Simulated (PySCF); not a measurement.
Computed with B3LYP-D3(BJ)/def2-TZVP // PBE0-D4/def2-SVP (PySCF). Gas-phase values, no solvent. One relaxed conformer stands for a flexible species; it need not be the lowest. B3LYP has the VWN-RPA correlation part, as in Gaussian. Excitations are Tamm–Dancoff values on a coarser integration grid. The basis has no diffuse functions, so Rydberg states are missing or too high.

Reference species: [In(H)3(pyridine)] (neutral, multiplicity 1).

The LUMO is -2.04 eV and the T1 excitation (TDA) comes out as 4.04 eV. The HOMO–LUMO gap is 4.86 eV and the HOMO is -6.90 eV.

After one change: the LUMO increases by 1.55 eV; the T1 excitation (TDA) rises by 1.42 eV; the HOMO–LUMO gap goes up by 1.90 eV; the HOMO decreases by 0.35 eV.

### Question
What was changed between the two runs? The new species is one of these.
(A) [In(H)3(NH3)]
(B) [In(H)3(H2O)]
(C) [In(H)3(S(CH3)2)]
(D) [In(H)3(CH3OH)]

### Answer
C, [In(H)3(S(CH3)2)]
